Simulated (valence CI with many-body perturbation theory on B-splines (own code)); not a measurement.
Sensitivity of CI+MBPT for Bh LXIX

Calculated by valence CI with perturbative core correlation (CI+MBPT): three valence electrons over a frozen Dirac-Fock core [Kr], a basis of 6 s, 6 p, 5 d, 5 f, 1 g functions for each j, with the one-electron correlation potential Σ1 (screened to all orders), the two-electron term Σ2, the three-electron term Σ3, Breit, model QED; selected single and double excitations, second order for the rest, scaled by the run's own slope (own B-spline code, finite nucleus).

The last digits are not significant, and no measured levels were compared; by estimate large intervals hold to a few tenths of a per cent, small ones and those within an open d or f shell to about a per cent. The list stops below the first excitations out of the core. Only levels of the ground parity were solved; by the run's estimate the other parity begins above the list, which can be wrong where configurations are misplaced.

The reference run has the lowest level (4d3/2^3) J=3/2 and an ionisation energy of 4980.26 eV. Its largest variational space holds 2178 state functions.

Levels are named by their leading jj configuration (3d3/2^4 stands for four electrons in 3d with j = 3/2), which in mixed levels can hold well under half, so a name can repeat and another be missing. Letters in brackets count levels of one name in rising energy.

Changed runs:
A. Breit term on → off; QED terms on → off
B. shift of the energy in Σ1 (hartree) 0 → -84.017
C. hole-hole ladder in Σ2 on → off; Breit term on → off
D. correlating orbitals by l 3 3 3 3 1 → 0 0 0 0 0 (bad on purpose)

Excitation energies of the reference run in cm⁻¹, and shifts in cm⁻¹:

```tsv
Level	Reference	A	B	C	D
(4d3/2^2 4d5/2) J=5/2 [a]	980522	+13714	-68555	+13454	-810
(4d3/2^2 4d5/2) J=3/2	1008520	+12808	-68380	+13401	-394
(4d3/2^2 4d5/2) J=9/2	1034840	+18183	-68474	+16569	-236
(4d3/2^2 4d5/2) J=7/2	1038880	+16643	-68668	+16310	-202
(4d3/2^2 4d5/2) J=1/2	1038950	+13392	-68425	+15111	+12
(4d3/2^2 4d5/2) J=5/2 [b]	1169450	+13097	-68742	+17427	+1071
Ionisation energy (eV)	4980.26	+5.26	-0.26	+5.04	-0.23
```

Timing: 5 timed runs behind this took 9.6 to 16 s of wall time each (median 15 s), on one thread of AMD EPYC 9R45 (Zen 5). The hosts were shared with other jobs, which can slow a run.
